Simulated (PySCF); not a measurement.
A PySCF script (with the pyscf-properties extension) for the NMR shieldings of `[AsH2][SiH2][C@@H]1C=CCC1`, C5H11AsSi, on a GFN2-xTB geometry:

```python
import basis_set_exchange as bse
import numpy as np
from pyscf import gto, dft
from pyscf.prop import nmr

atoms = """
As    1.946414    0.373533    1.670577
Si    1.503576   -1.102123   -0.063128
C    -0.300139   -0.799679   -0.648817
C    -0.417856    0.557628   -1.254778
C    -1.038042    1.413070   -0.457242
C    -1.479010    0.759805    0.819068
C    -1.279402   -0.738045    0.536898
H     1.990867    1.553182    0.749471
H     3.428838    0.210103    1.520033
H     2.379192   -1.021866   -1.245008
H     1.568843   -2.497995    0.412182
H    -0.583126   -1.577071   -1.361053
H    -0.001872    0.779548   -2.223456
H    -1.224719    2.455108   -0.654625
H    -0.848260    1.100482    1.654238
H    -2.512553    1.002327    1.072190
H    -2.232738   -1.188416    0.252566
H    -0.908772   -1.273276    1.414949
"""
names = dict.fromkeys(["As", "Si", "C", "H"], "pcSseg-1")
basis = {el: gto.basis.parse(bse.get_basis(n, elements=[el], fmt="nwchem")) for el, n in names.items()}
mol = gto.M(atom=atoms, basis=basis, charge=0, verbose=0)
mf = dft.RKS(mol, xc="PBE0")
mf.grids.level = 2
mf.grids.alignment = dft.numint.BLKSIZE   # the property module wants whole blocks of grid points
mf.conv_tol = 1e-9
mf.kernel()

calc = nmr.RKS(mf)   # GIAO
C = mf.mo_coeff
Co = C[:, mf.mo_occ > 0]
resp = mf.gen_response(singlet=True, hermi=2)
def vind(x):   # induced exchange potential for any number of trial vectors
    d = np.einsum("pi,xij,qj->xpq", C, 2 * x.reshape(-1, C.shape[1], Co.shape[1]), Co, optimize=True)
    return np.einsum("xpq,pi,qj->xij", resp(d - d.transpose(0, 2, 1)), C, Co, optimize=True).ravel()
mo1, _ = nmr.rhf.solve_mo1(calc, with_cphf=vind)
sigma = calc.kernel(mo1)
for i, s in enumerate(sigma):   # ppm
    print("%2d %-2s %9.2f" % (i, mol.atom_pure_symbol(i), np.trace(s) / 3))
```

Task: What are the results?

Result: 
```
 0 As   2053.57
 1 Si    391.39
 2 C     152.04
 3 C      47.26
 4 C      50.58
 5 C     148.81
 6 C     156.90
 7 H      30.02
 8 H      30.29
 9 H      27.15
10 H      27.27
11 H      29.16
12 H      25.83
13 H      25.81
14 H      29.10
15 H      29.20
16 H      29.39
17 H      29.66
```

These numbers come from an equivalent density-fitted implementation of the same equations, which agrees with the script to about 0.01 ppm for H and up to a few tenths of a ppm for heavy atoms, so last digits may differ.

Relativistic effects, spin–orbit coupling among them, are left out; they matter for As and for the light atoms bonded to it.

Size and cost of the density-fitted run: 205 basis functions, 91 s wall time on 1 thread of an Arm Neoverse N1, shared host; peak memory 0.9 GiB.
